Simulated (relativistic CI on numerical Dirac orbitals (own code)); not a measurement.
## What each ingredient does to the levels of Lv CV

Base calculation: Dirac-Coulomb-Breit CI, KLI orbitals optimised for each configuration, QED by a radiative potential, unscaled Slater integrals.

CI space (outside the closed core [Ne]): 3s2, 3s 3p, 3p2, 3s 3d, 3d2, 3p 3d, 3p 4s, 3s 4s, 3d 4s, 3s 4p, 3s 4d, 3s 4f, 3s 5s, 3s 5p, 4s2, 3s 5d. Levels of other configurations are missing.

Variants: (1) valence Slater integrals scaled by 0.9; (2) non-relativistic limit. Shifts of the energy above 3s2 1S_0, in eV, for the lowest level and the first level of each name with at least 55 % of one term (blank where a level changes its place among those of its configuration and J or its character, or is not in the variant):

```
      Level     Base   Δ(1)      Δ(2)
   3s2 1S_0     0.00   0.00      0.00
3s 3p 3P°_0   265.71  +1.80    -77.21
3s 3p 3P°_1   296.48  -1.46   -107.98
   3p2 3P_0   639.42  -2.40   -206.74
3s 3p 3P°_2  4022.23  +1.52  -3833.73
3s 3p 1P°_1  4087.31  -4.71  -3822.19
   3p2 3P_1  4362.71  +0.30  -3930.03
 3s 3d 3D_1  4397.75  +0.07  -3874.90
3p 3d 3F°_2  4678.52  +3.08  -3953.29
 3s 3d 3D_3  5046.09  +0.15  -4523.24
 3s 3d 1D_2  5077.21  -3.00  -4501.38
   3p2 3P_2  8131.07  -0.38  -7698.39
   3p2 1S_0  8167.51  -3.52  -7668.69
3p 3d 3P°_0  8486.18  -1.83  -7726.98
   3d2 3F_2  8823.08   0.00  -7767.40
   3d2 3P_0  8874.16  -4.62  -7791.00
3p 3d 3F°_4  9096.80  +1.83  -8371.56
3p 3d 3D°_3  9146.47  -3.10          
3p 3d 1P°_1  9170.18  -5.15  -8350.90
   3d2 3F_3  9465.58  +0.72  -8409.90
   3d2 1G_4  9489.40  -2.03          
   3d2 3P_1  9498.55  -2.08  -8415.39
```

At this charge energies of transitions that change n are usually good to better than 1 %, and those within a shell (Δn = 0) to a few per cent.

Ionisation energy from the two ground configurations alone: base 22213.7 eV.

LS names give the leading component of a level, which can be under half, so a name can repeat, a term be missing and a line seem to break the LS rules.

Timing: 3 timed runs behind this needed 0.34 to 1.2 s of wall time each, on one thread (processor not recorded).
